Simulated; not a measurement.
Values are calculated unless marked as measured or tabulated.
At65+, configuration [Ar] 3d2. Level of theory: Dirac Kohn-Sham, PBE, spin-unpolarised, spherical densities, point nucleus; open shells fill j = l - 1/2 first (a radial shooting solver on a logarithmic mesh with Libxc functionals).

Normalised radial functions P(r) = r R(r) (large component), r in bohr:

r           3s1/2
0.001198   0.5388
0.00134    0.5796
0.001511   0.6254
0.00169    0.6700
0.001905   0.7194
0.002148   0.7700
0.002403   0.8178
0.002709   0.8688
0.00303    0.9153
0.003417   0.9628
0.003852   1.0062
0.004309   1.0414
0.004858   1.0713
0.005434   1.0896
0.006127   1.0960
0.006908   1.0854
0.007726   1.0571
0.008711   1.0032
0.009744   0.9278
0.01099    0.8165
0.01239    0.6707
0.01385    0.5020
0.01562    0.2858
0.01747    0.0528
0.0197    -0.2256
0.02221   -0.5251
0.02484   -0.8120
0.02801   -1.1100
0.03158   -1.3759
0.03533   -1.5712
0.03983   -1.6957
0.04455   -1.7075
0.05023   -1.5845
0.05664   -1.3049
0.06335   -0.9006
0.07142   -0.3295
0.07989    0.2995
0.09007    1.0202
0.1016     1.7150
0.1136     2.2671
0.1281     2.6837
0.1433     2.8630
0.1615     2.8139
0.1821     2.5400
0.2037     2.1371
0.2297     1.6300
0.2569     1.1624
0.2896     0.7332
0.3266     0.4134
0.3653     0.2166
0.4118     0.0948
0.4606     0.0382
0.5194     0.0122
0.5856     0.0032
0.655      0.0008
0.7385     0.0001
0.826      0.0000
0.9314     0.0000

3s1/2: eigenvalue -8586.6 eV, 2 radial nodes at r = 0.0179, 0.0759 bohr, <r> = 0.157 bohr, 90 % of the charge inside 0.229 bohr.

Run time: the calculation behind this took 0.08 s of wall time on one thread (processor not recorded).
